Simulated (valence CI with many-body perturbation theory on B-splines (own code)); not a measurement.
Og XLVIII in brief

Method: relativistic CI+MBPT: three valence electrons over a frozen Dirac-Fock core [Xe] 4f14, a basis of 7 s, 7 p, 8 d, 6 f, 4 g, 1 h functions for each j, with the one-electron correlation potential Σ1, the two-electron term Σ2, the three-electron term Σ3, Breit, model QED; selected CI, second order for the rest, scaled by the run's own slope (own B-spline code, finite nucleus).

The last digits are not significant, and no measured levels were compared; by estimate large intervals hold to a few tenths of a per cent, small ones and those within an open d or f shell to about a per cent. The list stops below the first excitations out of the core. Only levels of the ground parity were solved; by the run's estimate the other parity begins above the list, which can be wrong where configurations are misplaced. The start configuration was taken from a lighter ion of the sequence.

Levels are named by their leading jj configuration (3d3/2^4 stands for four electrons in 3d with j = 3/2), which in mixed levels can hold well under half, so a name can repeat and another be missing.

Rates and lifetimes use the calculated energies. Strong lines usually hold to 10 to 20 %, long lifetimes can be off by a factor of two.

Problem. What is the ground level?

Solution. (5d3/2^3) J=3/2, composition 43 % 5d³ ²D + 38 % 5d³ ⁴F + 13 % 5d³ ²P, g = 0.764.

Problem. What is the ionisation energy?

Solution. 1932.6 eV.

Problem. How well does LS coupling describe the low levels?

Solution. Among the lowest 16 levels the leading LS term, summed over configurations, holds 59 % on average. For single configurations the figures are 59 % in LS and 100 % in jj coupling. Terms mix most in the J = 3/2 level at 54.78 eV, where the leading one holds 38 %.

The run behind this took 45 s of wall time on one thread of Arm Neoverse V2. The host was shared with other jobs.
